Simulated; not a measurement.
Spin states of [W(O)3]+, started from a rough parent molecule geometry. Each multiplicity (2, 4) was relaxed separately from this start (or a copy with other small noise):

```xyz
4

W      0.0075    -0.0211    -0.0018
O      1.5557    -0.3445    -0.7056
O     -0.5404    -0.8273     1.4061
O     -1.0229     1.1929    -0.6987
```

Charge 1. Energies are electronic, without zero-point terms. Only these multiplicities were tried. The multiplicity alone is fixed; the spatial state is the one that the search reached.

Which multiplicity is lowest with B3LYP (VWN5)/def2-TZVP with def2 ECPs (unrestricted), and by how much?

Doublet < quartet. The doublet lies lowest; the quartet follows 48.5 kcal/mol above it.

| state | ΔE (kcal/mol) | <S²> | point group | bonding | Hessian |
|---|---|---|---|---|---|
| doublet | 0.0 | 0.77 | Cs | same bonds, pyramidal, angles summing to 309° | minimum |
| quartet | 48.5 | 3.77 | Cs | same bonds, pyramidal, angles summing to 348° | minimum |

- doublet: distances W1–O2 1.696 Å, W1–O3 1.697 Å, W1–O4 1.829 Å; angles at W1 102, 102, 106°.
- quartet: distances W1–O2 1.854 Å, W1–O3 1.680 Å, W1–O4 1.854 Å; angles at W1 113, 113, 122°.

Spin–orbit coupling is left out, which matters for heavy atoms.
